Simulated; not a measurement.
Results of a calculation; reference values are marked as such.
All-electron atom: Db3+ in [Rn] 5f14 6d(up 1, down 1) (spins set by hand, not the high-spin state).

Level of theory: scalar-relativistic Kohn-Sham, BLYP, spin-polarised, spherical densities, point nucleus (a radial shooting solver on a logarithmic mesh with Libxc functionals).

Energy parts (hartree):
part                        energy
total                  -39519.4014
kinetic                 50230.9238
electron-nucleus      -103396.2662
Hartree                 14250.9407
exchange-correlation     -604.9997

Orbitals (lengths in bohr, moments of r in powers of bohr; <r^-3> diverges for s and p1/2; r(90%) holds 90 % of the orbital's charge):
| orbital | occ. | eigenvalue (hartree) | r(90%) | <r> | <1/r> | <r^-3> |
|---|---|---|---|---|---|---|
| 1s | 2 | -5968.701 | 0.0207 | 0.01100 | 162.0 | - |
| 2s | 2 | -1178.810 | 0.0727 | 0.04617 | 38.15 | - |
| 2p | 6 | -919.7903 | 0.0743 | 0.04521 | 28.72 | 85560 |
| 3s | 2 | -310.4589 | 0.177 | 0.1199 | 13.77 | - |
| 3p | 6 | -240.7264 | 0.192 | 0.1279 | 11.20 | 21900 |
| 3d | 10 | -193.3041 | 0.181 | 0.1173 | 10.19 | 2102 |
| 4s | 2 | -85.85027 | 0.367 | 0.2566 | 6.025 | - |
| 4p | 6 | -63.26544 | 0.408 | 0.2836 | 5.038 | 6165 |
| 4d | 10 | -45.19368 | 0.431 | 0.2928 | 4.531 | 552.5 |
| 4f | 14 | -27.51977 | 0.428 | 0.2806 | 4.186 | 128.8 |
| 5s | 2 | -21.34492 | 0.723 | 0.5141 | 2.817 | - |
| 5p | 6 | -13.99864 | 0.836 | 0.5894 | 2.346 | 1663 |
| 5d | 10 | -7.64865 | 0.977 | 0.6746 | 1.983 | 127.4 |
| 5f | 14 | -1.85181 | 1.39 | 0.8959 | 1.468 | 18.08 |
| 6s | 2 | -4.09414 | 1.57 | 1.105 | 1.214 | - |
| 6p | 6 | -2.33664 | 2.01 | 1.399 | 0.9268 | 271.2 |
| 6d | 2 | -1.00481 | 3.10 | 2.076 | 0.6072 | 10.59 |

The highest occupied level is 6d at -27.342 eV. The density falls to 0.001 e/bohr^3 at r = 3.61 bohr. Summed over all electrons, <r^2> = 50.51 bohr^2, which gives a Langevin (diamagnetic) susceptibility term of -40 x 10^-6 cm^3/mol.

Cost: the calculation behind this took 0.54 s (wall time) on one thread (processor not recorded).
